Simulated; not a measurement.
System: fluoronium with 2 HF, H4F3, net charge 1, singlet state. It need not be the lowest isomer of its formula. 
Geometry from a B3LYP-D3(BJ)/def2-TZVP optimisation:
SMILES: F.F.[FH2+]
```xyz
7

F      0.5322     0.6156    -0.0701
H      0.0962     0.1787    -0.9095
H      0.2627     0.2365     0.8623
F     -0.0975    -0.2629     2.0085
H      0.2364     0.0585     2.8277
F     -0.4681    -0.3914    -1.9340
H     -0.2944    -0.1256    -2.8201
```
Charge +1, spin multiplicity 1.

Basis-set convergence of Hartree-Fock and CCSD correlation energies (hartree) with the program. Valence correlation only, unless marked. Spin-orbit coupling is left out. No relativistic terms.

```csv
basis,functions,E(HF),"E(corr, CCSD)"
aug-cc-pVDZ,105,-300.36629,-0.68763
aug-cc-pVTZ,230,?,?
```

**Question.** Fill in the missing entries.

**Answer.** 
- aug-cc-pVTZ, E(HF): -300.45537
- aug-cc-pVTZ, E(corr, CCSD): -0.85246
